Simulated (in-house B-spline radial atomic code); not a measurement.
What moves the levels of neutral lawrencium ([Rn] 5f14 7s2 7p1)? Computed with a radial B-spline atomic code at the basis-set limit: Dirac-Hartree-Fock, average of configuration, Fermi nucleus of rms radius 5.94651 fm.

Baseline run (computed): total energy -37706.9103 hartree, 1s1/2 at -5666.35 hartree, 7p3/2 at -3.5212 eV with <r> = 5.6 bohr.

Scaling the speed of light c (a factor of 100 is close to the non-relativistic limit):

| c/c0 | ΔE (hartree) | 7p3/2 level (eV) | 7p3/2 <r> (bohr) |
| --- | --- | --- | --- |
| 0.9 | -1586.4 | -3.28527 | 5.826 |
| 0.98 | -251.43 | -3.48246 | 5.633 |
| 1.02 | 227.79 | -3.55652 | 5.572 |
| 1.2 | 1597.5 | -3.77081 | 5.427 |
| 100 | 4150.9 | -4.15523 | 5.253 |

Changing the nucleus:

```json
{"nucleus": "Gaussian nucleus of rms radius 5.94651 fm", "ΔE (eV)": "-17.1"}
{"nucleus": "uniform spherical nucleus of rms radius 5.94651 fm", "ΔE (eV)": "3.27"}
{"nucleus": "Gaussian nucleus of rms radius 0.01 fm", "ΔE (eV)": "-1600"}
{"nucleus": "Fermi nucleus of rms radius 5.8276 fm", "ΔE (eV)": "-41.1"}
{"nucleus": "Fermi nucleus of rms radius 6.0654 fm", "ΔE (eV)": "41.3"}
```

A larger nucleus binds the electrons less, roughly as the density at the nucleus times the change of the nuclear <r²>. At equal rms radius the shape enters only through higher moments. A radius of 0.01 fm is nearly a point.

Question: The nuclear charge is raised by 0.1. What does the Hellmann-Feynman theorem predict for the energy, and what is found?

Answer: dE/dZ ≈ -Σ<1/r>, which is -976.474 at the start and -978.37 at the end; their mean times 0.1 is -97.742 hartree, and the two runs differ by -97.703 hartree. The gap comes from the finite nucleus, inside which the potential is weaker than 1/r.

Run times: 12 timed runs behind this needed 1.4 to 3.9 s of wall time each (median 1.8 s), on one thread (processor not recorded).
